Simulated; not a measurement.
Program: an electronic-structure code. Geometries: PBE0-D4/def2-TZVP. ΔE: electronic, gas phase. CCSD(T)/CBS is the MP2 limit (def2-TZVPP, def2-QZVPP) plus CCSD(T) − MP2 in def2-TZVPP, frozen cores. DFT in def2-TZVPP. One conformer a species, not always the lowest.

Reaction (formal exchange of groups at the Si–S bond): `O[SiH](O)S[SiH](O)Cl` + `C=C[SiH2]O` → `C=C[Si@H](O)[Si@@H](O)Cl` + `O[SiH](O)S`

```tsv
level	ΔE (eV)
PBE	0.78
SCS-MP2/def2-QZVPP	0.98
```

(1) What does CCSD(T)/CBS give? (Estimate.)

Largest T1 diagnostic among the species: 0.012.

Results:

(1) Computed: +0.92 eV. The listed levels differ from it by -0.14, 0.06 eV.

From PBE to PBE0 (25 % exact exchange), in def2-TZVPP and without D4, ΔE moves by +0.06 eV. The D4 term adds +0.05 eV with B3LYP and +0.02 eV with PBE0; it sums over pairs of atoms, weighted by their polarisabilities, and B3LYP, whose exchange is more repulsive, gets the larger term.

B3LYP here is the variant with VWN-RPA as its local correlation; programs differ in this.

CCSD(T)/CBS has its own doubt, a few kJ/mol and more with outer-core shells, so smaller differences from it don't rank the levels.

Wall-clock times of runs on species here: PBE0-D4/def2-TZVP vibrational analysis (2 runs), 1.8 to 4 min each. They ran on 2 threads of Arm Neoverse V1 (where recorded). Some shared hosts; development build.
